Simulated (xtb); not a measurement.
xtb input:

```bash
xtb mol.xyz --gfn 2 --ohess tight --chrg 1 --uhf 1
```
mol.xyz:
```
5

Li    -1.25503215    -0.72723027    -1.06953867
C      0.11835368     0.08909378     0.10062285
H      0.63342961    -0.70739038     0.59533519
H     -0.35300509     0.71009860     0.81038820
H      0.82580266     0.65894881    -0.46849172
```

Q: Which total energy does the run end on?

A: -3.43812 Eh (GFN2-xTB).
